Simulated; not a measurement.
Md2+, 99 electrons, occupied as [Rn] 5f12 7s1 (not the ground configuration).

Method: Dirac Kohn-Sham, BLYP, spin-unpolarised, spherical densities, point nucleus; open shells fill j = l - 1/2 first; computed with a radial shooting solver on a logarithmic mesh with Libxc functionals.

Energy parts (eV):
part                       energy
total                  -975764.15
kinetic                1275955.71
electron-nucleus      -2592807.06
Hartree                 356694.74
exchange-correlation    -15607.55

Orbitals (lengths in bohr, moments of r in powers of bohr; r(90%) holds 90 % of the orbital's charge):
orbital	occ.	eigenvalue (eV)	r(90%)	small-component weight
1s1/2	2	-146274.8	0.0221	1.60e-01
2s1/2	2	-28353.76	0.0775	3.84e-02
2p1/2	2	-27401.14	0.0665	3.86e-02
2p3/2	4	-21229.63	0.0819	3.11e-02
3s1/2	2	-7375.478	0.188	1.34e-02
3p1/2	2	-6946.396	0.181	1.33e-02
3p3/2	4	-5489.600	0.209	1.11e-02
3d3/2	4	-4843.920	0.186	1.10e-02
3d5/2	6	-4566.922	0.194	1.05e-02
4s1/2	2	-1990.458	0.393	5.02e-03
4p1/2	2	-1792.762	0.393	4.91e-03
4p3/2	4	-1395.485	0.448	4.07e-03
4d3/2	4	-1091.972	0.449	3.85e-03
4d5/2	6	-1022.045	0.464	3.66e-03
4f5/2	6	-622.0318	0.456	3.31e-03
4f7/2	8	-602.4906	0.463	3.23e-03
5s1/2	2	-474.7725	0.783	1.76e-03
5p1/2	2	-393.0495	0.813	1.65e-03
5p3/2	4	-289.0828	0.929	1.33e-03
5d3/2	4	-171.6330	1.03	1.10e-03
5d5/2	6	-156.3264	1.08	1.03e-03
6s1/2	2	-82.0862	1.73	4.32e-04
6p1/2	2	-57.4591	1.95	3.48e-04
6p3/2	4	-40.9540	2.34	2.40e-04
5f5/2	6	-27.3094	1.63	5.75e-04
5f7/2	6	-25.0535	1.69	5.45e-04
7s1/2	1	-17.9079	4.38	6.69e-05

The highest occupied level is 7s1/2 at -17.908 eV. Summed over all electrons, <r^2> = 58.72 bohr^2, which gives a Langevin (diamagnetic) susceptibility term of -46.5 x 10^-6 cm^3/mol. The density falls to 0.001 e/bohr^3 at r = 4.09 bohr.

Run time: the run behind this took 0.24 s of wall time on one thread (processor not recorded).
